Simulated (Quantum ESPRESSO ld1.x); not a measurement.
Values are calculated unless marked as measured or tabulated.
Question: Coherent X-ray form factor from a spherical all-electron density. Level of theory: Dirac Kohn-Sham, PBEsol, spin-unpolarised, spherical densities, point nucleus (ld1.x of Quantum ESPRESSO 7.5).

sin(theta)/lambda (1/angstrom),f0 (electrons)
0.05,88.060
0.1,85.439
0.15,81.647
0.2,77.286
0.25,72.854
0.3,68.661
0.4,61.378
0.5,55.382
0.6,50.258
0.8,41.867
1,35.447
1.25,29.258
1.5,24.360
2,17.734

The species is in the configuration that NIST lists as its ground one. Which atom or ion scatters so?

Answer: The uranium ion U3+, [Rn] 5f3. Extrapolating in s^2 from the first two rows gives f0(0) = 88.9, near the electron count 89; among species with that count, the fall with angle is slower the higher Z, and the table is that of Z = 92; from so few rows the species is fixed only to a neighbour or two.

Cost: the run behind this took 2.4 s of wall time on one thread (processor not recorded).
